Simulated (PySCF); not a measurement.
Predicted microwave data (PBE0-D3(BJ)/def2-SVP geometry optimisation, gas phase (PySCF 2.14.0)) for one isomer of C3H7BO2:

| Property | Result |
| --- | --- |
| Rotational constants | A = 6341, B = 2102, C = 1822 MHz |
| Dipole components | \|μa\| = 2.77 D, \|μb\| = 0.09 D, \|μc\| = 1.20 D |
| Inertial defect | -42.74 u·Å² |
| κ | -0.88 |

Question: Which candidate fits, each taken in the one conformer that was computed?
A. `C[C@@H]1COBO1`
B. `[OH:1][B:2]([OH:3])[CH:4]1[CH2:5][CH2:6]1` with H–O1–B2–O3 180°, O1–B2–O3–H 0°, O1–B2–C4–C5 143° (cyclopropylboronic acid)
C. `[CH2:1]=[CH:2][CH2:3][B:4]([OH:5])[OH:6]` with C1–C2–C3–B4 -110°, C2–C3–B4–O5 -70°, C3–B4–O5–H 177°, C3–B4–O6–H -178°
D. `CB1OCCO1`

Answer: C. It is C=CCB(O)O, an asymmetric top, point group C1. The candidates at the same level (rigid rotor, commonest isotopes):

| SMILES | A (MHz) | B (MHz) | C (MHz) | μa (D) | μb (D) | μc (D) | Δ (u·Å²) | point group | rotor |
| --- | --- | --- | --- | --- | --- | --- | --- | --- | --- |
| C[C@@H]1COBO1 | 7060 | 3513 | 2611 | 1.96 | 1.51 | 0.46 | -21.91 | C1 | asymmetric top |
| OB(O)C1CC1 | 6847 | 2497 | 2133 | 0.37 | 1.32 | 0.00 | -39.21 | near Cs | asymmetric top |
| CB1OCCO1 | 7443 | 3225 | 2350 | 1.72 | 0.03 | 0.07 | -9.54 | near Cs | asymmetric top |
| C=CCB(O)O | 6341 | 2102 | 1822 | 2.77 | 0.09 | 1.20 | -42.74 | C1 | asymmetric top |

`CB1OCCO1` has B 53 % too high; `C[C@@H]1COBO1` has B 67 % too high; `OB(O)C1CC1` has B 19 % too high. No structure here is proved a minimum.

Timing: 4 timed runs behind this (PBE0-D3(BJ)/def2-SVP geometry optimisation; inputs of 13 atoms) took 21 to 58 s of wall time each, on one thread of Arm Neoverse N1 or Arm Neoverse V2. The hosts were shared with other jobs, which can slow a run.
